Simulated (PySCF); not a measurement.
**TDDFT excited states: C7H11Cl**

Species: C7H11Cl.
InChI=1S/C7H11Cl/c1-6-3-2-4-7(8)5-6/h7H,1-5H2/t7-/m0/s1

Level of theory: PySCF, TDDFT PBE0/def2-SVPD, vertical, gas phase, core orbitals frozen in the response. Isolated species at its GFN2-xTB geometry (one conformer only).

Task: List the vertical singlet excitations with oscillator strengths and describe the spectrum.

Result: 

| state | E (eV) | λ (nm) | f | main configurations (H = HOMO, L = LUMO) |
| --- | --- | --- | --- | --- |
| S1 | 6.62 | 187.1 | 0.187 | H→L (82%), H→L+1 (8%) |
| S2 | 7.02 | 176.5 | 0.0034 | H-1→L (84%) |
| S3 | 7.06 | 175.6 | 0.021 | H→L+1 (45%), H-2→L (39%) |
| S4 | 7.19 | 172.5 | 0.132 | H-2→L (39%), H→L+1 (34%), H→L (11%) |
| S5 | 7.51 | 165.2 | 0.012 | H→L+2 (77%), H→L+3 (9%) |
| S6 | 7.60 | 163.1 | 0.0093 | H-3→L (77%) |

Triplets, Tamm–Dancoff:

```json
{"state": "T1", "E (eV)": "4.37", "λ (nm)": "283.9", "main configurations (H = HOMO, L = LUMO)": "H→L (76%), H→L+1 (9%)"}
{"state": "T2", "E (eV)": "6.48", "λ (nm)": "191.4", "main configurations (H = HOMO, L = LUMO)": "H-2→L (42%), H-2→L+2 (13%), H-1→L (9%)"}
```

The lowest singlet comes at 187 nm (639 kJ/mol) in the vacuum ultraviolet; it is strong; its leading configuration is HOMO→LUMO (82%). The lowest level is also the most intense of those listed (f = 0.187). Löwdin shares by element: HOMO carbon 77% or more (atoms not listed hold the other 23%); LUMO carbon 48% or more, chlorine 12% (atoms not listed hold the other 40%). The listed states span 0.98 eV, and the widest gap between neighbours is 0.40 eV (S1 to S2). The oscillator strengths of these states sum to 0.365; summed over the whole spectrum of an exact calculation they would give the number of electrons, 70 (Thomas–Reiche–Kuhn). Orbital energies (eV): HOMO-3 -9.18, HOMO-2 -8.40, HOMO-1 -8.32, HOMO -7.40, LUMO -0.10, LUMO+1 0.73, LUMO+2 1.08. Singlets were solved by full linear response, triplets in the Tamm–Dancoff approximation.

Cost: the TDDFT PBE0/def2-SVPD run behind this (19 atoms in its input) took 53 s of wall time on one thread of Arm Neoverse V1, with a peak memory of 1 GiB. The host was shared, so the time is rough.
